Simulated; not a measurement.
All-electron atom: Lv I in [Rn] 5f14 6d10 7s2 7p4 (a chosen configuration; the ground configuration is not known). All-electron calculation, Dirac Kohn-Sham, XLYP, spin-unpolarised, spherical densities, point nucleus; open shells fill j = l - 1/2 first. Program: a radial shooting solver on a logarithmic mesh with Libxc functionals.

Spin-orbit splittings of the eigenvalues, e(l+1/2) - e(l-1/2), with zeta = 2 splitting/(2l+1) and mean radii in bohr:

shell,occ.,splitting (eV),zeta (eV),<r> j=l-1/2,<r> j=l+1/2
2p,6,13450,8970,0.02852,0.04282
3p,6,3279,2186,0.09169,0.1172
3d,10,526.0,210.4,0.09966,0.1064
4p,6,945.7,630.5,0.2092,0.2553
4d,10,144.3,57.73,0.2463,0.2580
4f,14,42.96,12.27,0.2369,0.2424
5p,6,278.0,185.4,0.4263,0.5148
5d,10,37.75,15.10,0.5399,0.5649
5f,14,8.513,2.432,0.6351,0.6500
6p,6,63.48,42.32,0.8889,1.109
6d,10,5.524,2.210,1.366,1.462
7p,4,6.128,4.085,2.373,3.502

Cost: the run behind this took 0.28 s (wall time) on one thread (processor not recorded).
